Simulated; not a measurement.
`CCC(=O)CC(C)=O` + `[OH][Ga]([F])[F]` → `C[O][Ga]([F])[F]` + `CC(=O)CC(C)=O`  (substitution at a C–C bond)

Computed with an electronic-structure code on PBE0-D4/def2-TZVP structures; ΔE is electronic, products minus reactants. CCSD(T)/CBS adds triple-zeta CCSD(T) − MP2 to the extrapolated MP2 energy (def2 sets, frozen cores). DFT in def2-TZVPP. For Ga outer-core shells are correlated without core-valence functions, which leaves a few kJ/mol of doubt a bond. Scalar relativity is left out up to krypton. One conformer a species, not always the lowest.

Q: Is it downhill or uphill in electronic energy at CCSD(T)/CBS, and by how much? (An estimate is asked.)

A: the program gave: Uphill: ΔE = +0.68 eV.

Q: What do these levels give: r2SCAN-D4, PBE0-D4, ωB97M-V, PBE, PBE0, MP2/def2-TZVPP, SCS-MP2/def2-TZVPP, CCSD/def2-TZVPP, CCSD(T)/def2-TZVPP, SCS-MP2/def2-QZVPP, MP2/CBS(def2), CCSD/CBS(def2)? (Estimate.)

A: The calculation gave: r2SCAN-D4 0.64, PBE0-D4 0.66, ωB97M-V 0.66, PBE 0.61, PBE0 0.64, MP2/def2-TZVPP 0.72, SCS-MP2/def2-TZVPP 0.66, CCSD/def2-TZVPP 0.65, CCSD(T)/def2-TZVPP 0.66, SCS-MP2/def2-QZVPP 0.67, MP2/CBS(def2) 0.74, CCSD/CBS(def2) 0.67 eV.

Largest T1 diagnostic among the species: 0.015.

In def2-TZVPP, CCSD(T) changes the Hartree–Fock value by +0.12 eV (the triples alone add +0.01 eV) and MP2 changes it by +0.18 eV.

Wall times of runs on species here (5 to 18 atoms): PBE0-D4/def2-TZVPP single point (4 runs), 1.1 to 7.5 s each on 2 to 8 threads, plus one NVIDIA H100 GPU for one of the runs; PBE0-D4/def2-TZVP vibrational analysis (3 runs), 33 s to 5.2 min each on 4 to 8 threads. They ran on AMD EPYC 7R13 or Arm Neoverse V1 (where recorded). Some hosts and some GPUs were shared with other jobs. The program was a development build.
